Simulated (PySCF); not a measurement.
Identify the unknown among the candidates.

All candidates are C3H6N2Si.

| technique | computed result |
| --- | --- |
| UV, first state | lowest singlet excitation: 5.29 eV (234 nm, f = 0.000) [TDDFT CAM-B3LYP/def2-SVPD] |
| UV, strongest line | among the 8 lowest singlet transitions: S5 at 6.90 eV (180 nm, f = 0.129) [TDDFT CAM-B3LYP/def2-SVPD] |
| Rotational structure | rotational constants A, B, C: 6.996, 1.746, 1.655 GHz [GFN2-xTB] |
| XPS | Si2p3/2 107.7, C1s 291.1 (×2), C1s 291.7, N1s 405.0, N1s 405.1, Si1s 1847.5 eV [ΔSCF SCAN, pcX-2 on the ionised atom, pcseg-1 elsewhere, spin-free X2C, 2p3/2 from a spin–orbit splitting computed afterwards within the 2p shell] |
| 1H NMR | chemical shifts (computed TMS as zero) by class: 5.14 (1 H), 3.88 (2 H), 3.53 (2 H), 0.48 (1 H) ppm [GIAO PBE0/pcSseg-1] |
| Triplet | lowest triplet excitation (Tamm–Dancoff): 5.22 eV [TDA CAM-B3LYP/def2-SVPD] |
| 13C NMR | chemical shifts (computed TMS as zero) by class: 124.4 (1 C), 46.4 (2 C) ppm [GIAO PBE0/pcSseg-1] |
| NMR, other nuclei | isotropic shieldings of nuclei other than C and H, by class: -102 (1 N), 238 (1 N), 388 (1 Si) ppm [GIAO PBE0/pcSseg-1] |
| Dipole | 2.86 D [CAM-B3LYP/def2-SVPD] |

The electronic properties come from PySCF, for the isolated species, density fitting. Levels stand in brackets. Isolated species at its GFN2-xTB geometry (one conformer only). NMR values are class means; diastereotopic atoms form classes of their own.

Question: Which candidate is it?
A. `C=C[Si@@H](N)C#N`
B. `C=C(C#N)[SiH2]N`
C. `[SiH3]c1cn[nH]c1`
D. `N#C[SiH]1CNC1`

Answer: D. It is `N#C[SiH]1CNC1`. Numbering: `[N:1]#[C:2][SiH:3]1[CH2:4][NH:5][CH2:6]1`. Its formula, C3H6N2Si, gives 3 degrees of unsaturation: 1 ring and 2 π bonds in the structure found. 3 carbons fall into 2 classes; from least to most shielded: cyano carbon [C2] (124.4 ppm), ring sp3 carbon bound to nitrogen [C4/C6] (46.4 ppm, 2 C). Hydrogen classes from least to most shielded: 1 H on an SiH silicon, Si3 (5.14 ppm), 2 H on 2 like atoms (sp3 carbon bound to nitrogen), C4/C6 (3.88 ppm), 2 H on 2 like atoms (sp3 carbon bound to nitrogen), C4/C6 (3.53 ppm), 1 H on a secondary amine nitrogen, N5 (0.48 ppm). The other shieldings belong to: -102 ppm, cyano nitrogen [N1]; 238 ppm, secondary amine nitrogen [N5]; 388 ppm, SiH silicon [Si3]. The core levels belong to: Si2p3/2 107.7 eV, SiH silicon [Si3]; C1s 291.1 eV, sp3 carbon bound to nitrogen [C4/C6]; C1s 291.7 eV, cyano carbon [C2]; N1s 405.0 eV, secondary amine nitrogen [N5]; N1s 405.1 eV, cyano nitrogen [N1]; Si1s 1847.5 eV, SiH silicon [Si3]. The hole state at 405.1 eV has ⟨S²⟩ = 0.83 against 0.75, so that value is less sure. The optimised geometry has point group Cs and is an asymmetric top.

The others, at the same levels:
- `[SiH3]c1cn[nH]c1` fails: it has 3 carbon classes against 2; its computed 13C shifts are 149.2 (1 C), 137.9 (1 C), 106.0 (1 C) ppm, core binding energies are Si2p3/2 106.6, C1s 289.9, C1s 290.8, C1s 291.3, N1s 405.1, N1s 407.1, Si1s 1846.4 eV and 1H shifts are 9.82 (1 H), 7.70 (1 H), 7.57 (1 H), 4.53 (3 H) ppm.
- `C=C(C#N)[SiH2]N` fails: it has 3 carbon classes against 2; its computed 13C shifts are 154.3 (1 C), 126.4 (1 C), 123.6 (1 C) ppm, core binding energies are Si2p3/2 107.3, C1s 291.1, C1s 291.5, C1s 292.1, N1s 404.7, N1s 404.9, Si1s 1847.1 eV and 1H shifts are 6.98 (1 H), 6.56 (1 H), 5.13 (2 H), 0.62 (2 H) ppm.
- `C=C[Si@@H](N)C#N` fails: it has 3 carbon classes against 2; its computed 13C shifts are 145.0 (1 C), 137.7 (1 C), 127.2 (1 C) ppm, core binding energies are Si2p3/2 107.7, C1s 290.5, C1s 290.9, C1s 291.3, N1s 404.9, N1s 405.2, Si1s 1847.7 eV and 1H shifts are 6.68 (1 H), 6.40 (1 H), 6.30 (1 H), 5.00 (1 H), 0.78 (2 H) ppm.

Each candidate is one conformer, not necessarily the lowest. The conformers computed, where there is a choice (atom-mapped SMILES and torsion angles):
- `[CH2:1]=[C:2]([C:3]#[N:4])[SiH2:5][NH2:6]`: C1–C2–Si5–N6 -147°, H–N6–Si5–C2 -36°, H–N6–Si5–C2 -179°
- `[CH2:1]=[CH:2][Si@@H:3]([NH2:4])[C:5]#[N:6]`: C1–C2–Si3–N4 17°, H–N4–Si3–C2 -175°, H–N4–Si3–C2 43°

Timing: 9 timed runs behind this (inputs of 12 atoms) needed 15 s to 2.1 min of wall time each (median 41 s), on one thread of various Arm Neoverse and Intel Xeon processors. Of these: PBE0/pcSseg-1 NMR shielding (4 runs), 15 to 30 s each; TDDFT CAM-B3LYP/def2-SVPD, 41 s. Each time covers all that its run computed. The hosts were shared, so the times are rough.
